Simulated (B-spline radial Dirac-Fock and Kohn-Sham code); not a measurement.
Pa⁸⁷⁺: scattering cross sections and density moments

System: Pa⁸⁷⁺, [He] 2s2.

Method: Dirac-Fock densities. Computed with a radial atomic solver.

```
Sum of ⟨r⟩                          : 0.1385 bohr
Sum of ⟨r²⟩                         : 0.007924 bohr²
Sum of ⟨1/r⟩                        : 304.08 per bohr
Langevin diamagnetic susceptibility : -0.00628 × 10⁻⁶ cm³/mol
Lamb shielding (α²/3)Σ⟨1/r⟩         : 5397 ppm
```

Coherent scattering is the Thomson cross section weighted by f₀², without anomalous dispersion; incoherent scattering is Klein-Nishina weighted by S. The Lamb formula is the non-relativistic shielding expression. Electron correlation is left out. A dash stands where the photon energy is too low for the impulse approximation behind that column.

| hν (keV) | coherent (b) | incoherent (b) | incoherent per electron (b) |
| --- | --- | --- | --- |
| 1 | 10.64 | – | – |
| 5 | 10.62 | – | – |
| 10 | 10.54 | – | – |
| 17.4793 | 10.34 | – | – |
| 20 | 10.25 | – | – |
| 30 | 9.806 | – | – |
| 50 | 8.610 | – | – |
| 1000 | 0.2832 | 0.7566 | 0.189 |
